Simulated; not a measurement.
Isoelectronic series with 18 electrons, each ion in its NIST ground configuration. Calculated with a radial shooting solver on a logarithmic mesh with Libxc functionals: Dirac Kohn-Sham, LDA (Slater exchange, Perdew-Wang correlation), spin-unpolarised, spherical densities, point nucleus. Total energies (hartree) and mean radii <r> (bohr) (* marks an orbital that is empty in some or all of the ions):

ion,configuration,E (hartree),3d3/2*,3p3/2,3p1/2,3s1/2,2p3/2
I35+,[Ar],-6160.80563,0.2462,0.2822,0.2735,0.2870,0.1030
Cs37+,[Ar],-6686.6179,0.2346,0.2695,0.2605,0.2739,0.09882
La39+,[Ar],-7236.4492,0.2241,0.2579,0.2487,0.2618,0.09493
Pr41+,[Ar],-7810.7258,0.2144,0.2472,0.2377,0.2506,0.09133
Pm43+,[Ar],-8409.9055,0.2055,0.2374,0.2276,0.2402,0.08797
Eu45+,[Ar],-9034.4800,0.1973,0.2282,0.2181,0.2306,0.08485
Tb47+,[Ar],-9684.9780,0.1897,0.2198,0.2093,0.2215,0.08193
Ho49+,[Ar],-10361.9680,0.1826,0.2119,0.2011,0.2131,0.07919
Tm51+,[Ar],-11066.0627,0.1760,0.2045,0.1934,0.2052,0.07662
Lu53+,[Ar],-11797.9224,0.1698,0.1976,0.1862,0.1977,0.07421
Ta55+,[Ar],-12558.2601,0.1641,0.1911,0.1794,0.1907,0.07193
Re57+,[Ar],-13347.8470,0.1587,0.1850,0.1730,0.1840,0.06978
Ir59+,[Ar],-14167.5183,0.1536,0.1793,0.1669,0.1777,0.06775
Au61+,[Ar],-15018.1808,0.1488,0.1738,0.1611,0.1717,0.06582
Tl63+,[Ar],-15900.8206,0.1442,0.1687,0.1556,0.1660,0.06399
Bi65+,[Ar],-16816.5131,0.1399,0.1639,0.1504,0.1606,0.06225
At67+,[Ar],-17766.4336,0.1359,0.1593,0.1454,0.1554,0.06060
Fr69+,[Ar],-18751.8708,0.1320,0.1549,0.1406,0.1504,0.05902
Ac71+,[Ar],-19774.2419,0.1283,0.1507,0.1360,0.1457,0.05752
Pa73+,[Ar],-20835.1111,0.1249,0.1467,0.1317,0.1411,0.05608
Np75+,[Ar],-21936.2110,0.1215,0.1430,0.1274,0.1367,0.05471
Am77+,[Ar],-23079.4694,0.1183,0.1393,0.1234,0.1325,0.05340

Cost: 22 timed runs behind this took 0.09 to 0.1 s of wall time each (median 0.09 s), on one thread (processor not recorded).
